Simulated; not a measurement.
Ideal-gas functions of C2H3FOTe, SMILES `FC1([TeH])CO1` at 600 K and 1 bar, from a frequency run at PBE0-D4/def2-TZVP.

Molar mass 189.64 g/mol, point group C1 (symmetry number 1), electronic degeneracy 1, moments of inertia 78.312, 320.702, 360.261 u Å². Harmonic wavenumbers (cm⁻¹, unscaled): 94, 228, 273, 285, 453, 563, 652, 837, 923, 1030, 1119, 1161, 1169, 1377, 1515, 2160, 3121, 3222.

Use S(trans) = R[1.5 ln M + 2.5 ln T − 1.1517]; rotational temperatures θ = 24.2544 K / I; S(rot) = R[ln(√π/σ · √(T³/θAθBθC)) + 1.5]; for each mode x = 1.438777 ν̃/T, S = R[x/(eˣ − 1) − ln(1 − e⁻ˣ)] and H = RT x/(eˣ − 1); 1 cm⁻¹ = 0.0119627 kJ/mol; R = 8.31446 J/(mol·K).

Problem. By hand: the entropy, in J/(mol·K).

Solution. Translation 188.8. Rotation: θ = 0.3097, 0.0756, 0.0673 K, giving 123.8. Vibration, mode by mode: 20.72, 13.44, 11.98, 11.64, 8.02, 6.42, 5.40, 3.79, 3.22, 2.63, 2.22, 2.05, 2.02, 1.36, 1.04, 0.29, 0.04, 0.03, in all 96.3. Electronic 0.0. Sum 408.9 J/(mol·K).

Problem. By hand: H − E and G − E in kJ/mol, counted from the electronic energy.

Solution. Zero-point energy ½ × 20182 × 0.0119627 = 120.7; thermal vibration 30.5; translation, rotation and pV give 4 RT = 20.0. H − E = 171.2 kJ/mol, and G − E = 171.2 − 600 × 408.9/1000 = -74.1 kJ/mol.

Vibration gives 24 % of the entropy, 20.7 J/(mol·K) of it from the mode under 150 cm⁻¹: soft modes count most, and the harmonic formula is weakest for them. The sum counts one conformer and one mirror image; others add a mixing term.

Wall times of runs on this molecule (8 atoms): PBE0-D4/def2-TZVP relaxation, 38 s; PBE0-D4/def2-TZVP vibrational analysis, 2 min. They ran on 4 threads of Arm Neoverse V1. The hosts were shared with other jobs. The program was a development build.
